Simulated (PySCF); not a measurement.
H3O (SMILES [OH3+]), charge +1, singlet, geometry from GFN2-xTB.

The PySCF input:
```python
from pyscf import gto, scf, dft

mol = gto.Mole()
mol.atom = '''
    O     0.070940    0.002888    0.031336
    H    -0.025127    0.805022   -0.529842
    H     0.027376   -0.824717   -0.498515
    H    -0.569771   -0.003407    0.777672
'''
mol.basis = 'def2-svpd'
mol.charge = 1
mol.spin = 0
mol.verbose = 3
mol.build()

mf = dft.RKS(mol)
mf.xc = 'pbe'
mf.kernel()
```

Question: Give the nuclear repulsion energy at the level PBE/def2-SVPD in PySCF.

Answer: 13.8848 Eh

Question: Predict the total energy from PBE/def2-SVPD.

Answer: -76.5661 Eh

Question: Estimate the HOMO energy that PBE/def2-SVPD returns for this input.

Answer: -18.72 eV

Question: Estimate the number of basis functions that PBE/def2-SVPD returns for this input.

Answer: 47
